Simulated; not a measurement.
Program: an electronic-structure code.

Input file:

```yaml
crystal:
  periodic: [false, false, false]
  atoms:
    - { symbol: Al, position_ang: [-0.212247, 0.930334, -1.769584] }
    - { symbol: Si, position_ang: [-0.939974, 0.100894, 0.260349] }
    - { symbol: C, position_ang: [0.401386, -0.703142, 1.219062] }
    - { symbol: Si, position_ang: [1.963131, -1.170943, 1.391494] }
    - { symbol: H, position_ang: [-1.189902, 1.635361, -2.688496] }
    - { symbol: H, position_ang: [1.233906, 0.776511, -2.19218] }
    - { symbol: H, position_ang: [-1.53167, 1.165437, 1.074032] }
    - { symbol: H, position_ang: [-2.02718, -0.861542, 0.067417] }
    - { symbol: H, position_ang: [2.302541, -1.87291, 2.637898] }
basis:
  gaussian: { orbitals: STO-3G }
hamiltonian:
  xc: pbe
  dispersion: d4
neb:
  order_check: false
  images: 1
  f_tol: 0.03
  max_iterations: 8
  initial_path: idpp
  climbing: true
  final_atoms:
    - { symbol: Al, position_ang: [0.46557692, 0.48262198, -1.07978821] }
    - { symbol: Si, position_ang: [-1.46237014, -0.01636223, 0.25884674] }
    - { symbol: C, position_ang: [0.04169687, -0.51929852, 1.07435099] }
    - { symbol: Si, position_ang: [1.68237339, -0.46905032, 0.68473988] }
    - { symbol: H, position_ang: [0.67375479, 1.979243, -1.10042635] }
    - { symbol: H, position_ang: [0.48791294, -0.44388949, -2.27350234] }
    - { symbol: H, position_ang: [-2.19607081, 1.06213587, 0.91294703] }
    - { symbol: H, position_ang: [-2.3681587, -1.099843, -0.10891702] }
    - { symbol: H, position_ang: [2.67527574, -0.9755573, 1.63174128] }
  optimiser: quickmin
```

Command:

```bash
$ dft run input.yaml --threads 1 --pin off --max-ram 2048MiB --backend cpu --events-out ev --progress --plain --runs-dir out
```

Does this input run?

The program refused the input.

```
Error: YAML parse error: error: line 35 column 14: unknown variant `quickmin`, expected one of quadratic_models, fire, lbfgs
  --> <input>:35:14
   |
33 |     - { symbol: H, position_ang: [-2.3681587, -1.099843, -0.10891702] }
34 |     - { symbol: H, position_ang: [2.67527574, -0.9755573, 1.63174128] }
35 |   optimiser: quickmin
   |              ^ unknown variant `quickmin`, expected one of quadratic_models, fire, lbfgs
```

The PBE-D4/STO-3G path search behind this (9 atoms in its input) lasted 0.06 s of wall time on one thread of Intel Xeon at 2.5 GHz (Skylake/Cascade Lake). The host was shared with other jobs. The program was a development build.
